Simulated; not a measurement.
Isolated molecules relaxed with PBE0-D4/def2-TZVP; ΔE leaves out vibrations. CBS: MP2 limit from def2 TZ/QZ plus the TZ coupled-cluster correction, frozen cores. This one scheme is used for every species. Functionals use def2-TZVPP. B3LYP here is the variant with VWN-RPA as its local correlation; programs differ in this. One conformer a species, not always the lowest.

`O[CH2][Al]([F])[Cl]` + `C=CCF` → `C=C[CH2][Al]([F])[Cl]` + `OCF`  (formal exchange of groups at the Al–C bond)

`O[CH2][Al]([F])[Cl]`:

```xyz
8

O     1.613    0.426    0.194
C     0.267    0.491    0.651
Al   -0.999   -0.330   -0.600
F    -2.605    0.016   -0.628
Cl   -0.270   -1.759   -1.941
H     1.808   -0.470   -0.091
H     0.163    0.073    1.663
H     0.023    1.553    0.753
```

`C=CCF`:

Z-matrix (Å, degrees):
```
C
C 1 1.487
F 1 1.377 2 112.0
H 1 1.097 2 110.6 3 120.4
H 1 1.097 2 110.6 3 -120.4
C 2 1.323 1 124.9 3 -0.0
H 2 1.088 1 114.5 3 -180.0
H 6 1.083 2 121.1 1 180.0
H 6 1.083 2 121.1 1 -0.0
```

`C=C[CH2][Al]([F])[Cl]`:

```xyz
11

C     1.068   -0.046   -1.047
C     0.112    0.760   -0.551
C    -1.235    0.310   -0.107
Al   -0.208   -0.679    1.212
F     0.016   -2.298    1.004
Cl    0.536    0.189    2.961
H     2.067    0.325   -1.235
H     0.864   -1.078   -1.322
H     0.393    1.780   -0.296
H    -1.715   -0.381   -0.802
H    -1.899    1.116    0.183
```

`OCF`:

```xyz
6

O     0.245    0.024   -1.054
C     0.041   -0.194    0.283
F    -1.300   -0.103    0.602
H     0.090    0.953   -1.251
H     0.558    0.533    0.919
H     0.366   -1.213    0.500
```

| level | ΔE (kJ/mol) | difference from CCSD(T)/CBS |
| --- | --- | --- |
| LDA (SPW92) | -75.3 | -8.7 |
| BLYP | -48.6 | 18.0 |
| PBE0 | -68.7 | -2.1 |
| B3LYP | -54.4 | 12.2 |
| CAM-B3LYP | -57.0 | 9.6 |
| RPA@PBE/def2-TZVPP | -65.2 | 1.4 |
| HF/def2-SVP | -61.1 | 5.5 |
| CCSD(T)/def2-TZVPP | -68.3 | -1.7 |
| MP2/def2-QZVPP | -75.2 | -8.6 |
| MP2/CBS(def2) | -74.6 | -8.0 |
| CCSD(T)/CBS | -66.6 | 0 |

Largest T1 diagnostic among the species: 0.011.

Leaving LDA and LC-ωPBE aside and taking each functional with its dispersion term where it has one, the values, not all of them listed here, spread over 22.6 kJ/mol, from r2SCAN0-D4 to BLYP-D4. LDA lies −11.1 kJ/mol from PBE without D4. The D4 term adds −4.9 kJ/mol with B3LYP and −2.8 kJ/mol with PBE0; it sums over pairs of atoms, weighted by their polarisabilities, and B3LYP, whose exchange is more repulsive, gets the larger term.

CCSD(T)/CBS has its own doubt, a few kJ/mol and more with outer-core shells, so smaller differences from it don't rank the levels.

Wall times of runs on species here (6 to 11 atoms): BLYP-D4/def2-TZVPP single point (4 runs), 0.75 to 3.2 s each on 2 to 4 threads; PBE0-D4/def2-TZVPP single point (4 runs), 0.9 to 4.7 s each on 2 to 4 threads; r2SCAN0-D4/def2-TZVPP single point (4 runs), 1.4 to 8.5 s each on 2 to 4 threads; CCSD(T)/def2-QZVPP single point, 7 s on one NVIDIA H100 GPU, with 2 threads; PBE0-D4/def2-TZVP relaxation (4 runs), 6.5 to 80 s each on 2 to 4 threads; PBE0-D4/def2-TZVP vibrational analysis (4 runs), 24 s to 3.7 min each on 2 to 4 threads. They ran on AMD EPYC 7R13 or Arm Neoverse V1 (where recorded). Some hosts and some GPUs were shared, so the times are rough. The program was a development build.
